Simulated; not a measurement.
Two members of one family (Series AlH2X), computed with an electronic-structure code in the gas phase. The two geometries come from different levels. Binding counts from free atoms in the multiplicity of their measured ground term, without zero-point energy. The structures are stationary points that may keep the symmetry of their start.

First: AlH2Me (singlet, charge 0, PBE-D4/def2-TZVP geometry).

```
atom   x (Å)   y (Å)   z (Å)
 Al1  -0.927   0.508   0.088
  H2  -1.679   0.572   1.499
  H3  -1.576   1.261  -1.166
  C4   0.774  -0.451  -0.087
  H5   1.603   0.215   0.209
  H6   0.976  -0.775  -1.118
  H7   0.830  -1.330   0.574
```

| level | HOMO (eV) | LUMO (eV) | gap (eV) | binding per atom (eV) |
| --- | --- | --- | --- | --- |
| PBE-D4/def2-SVP | -6.77 | -2.04 | 4.72 | 3.20 |
| BLYP-D4/def2-TZVP | -6.69 | -1.99 | 4.70 | 3.17 |
| PBE0-D4/def2-SVP | -8.07 | -1.28 | 6.79 | 3.19 |
| BHLYP-D4/def2-TZVP | -9.26 | -0.57 | 8.69 | 3.17 |
| LC-ωPBE/def2-TZVP | -10.87 | 0.70 | 11.57 | 3.19 |

Second: AlH2(CF3) (singlet, charge 0, PBE-D4/def2-SVP geometry).

```tsv
atom	x (Å)	y (Å)	z (Å)
Al1	0.958	0.370	0.560
H2	2.194	-0.633	0.633
H3	0.975	1.871	1.095
C4	-0.723	-0.286	-0.365
F5	-0.954	-1.622	-0.229
F6	-0.582	-0.050	-1.714
F7	-1.866	0.348	0.021
```

Problem. Estimate the same table for the second.

Solution. 
| level | HOMO (eV) | LUMO (eV) | gap (eV) | binding per atom (eV) |
| --- | --- | --- | --- | --- |
| PBE-D4/def2-SVP | -7.05 | -2.88 | 4.17 | 3.62 |
| BLYP-D4/def2-TZVP | -7.24 | -2.89 | 4.35 | 3.44 |
| PBE0-D4/def2-SVP | -8.68 | -2.17 | 6.52 | 3.46 |
| BHLYP-D4/def2-TZVP | -10.33 | -1.50 | 8.83 | 3.22 |
| LC-ωPBE/def2-TZVP | -11.59 | -0.14 | 11.45 | 3.44 |

Time and hardware: 14 timed runs behind this (inputs of 7 atoms) took 0.3 to 13 s of wall time each (median 0.7 s), on 4 threads of Arm Neoverse V2 or Intel Xeon Platinum 8259CL. Among them: PBE-D4/def2-SVP single point (2 runs), 0.3 to 0.6 s each; BLYP-D4/def2-TZVP single point (2 runs), 0.45 to 1.3 s each; PBE0-D4/def2-TZVP single point (2 runs), 0.55 to 2.4 s each; PBE-D4/def2-SVP relaxation, 13 s. This isn't a like-for-like benchmark. The hosts were shared with other jobs. The program was a development build.
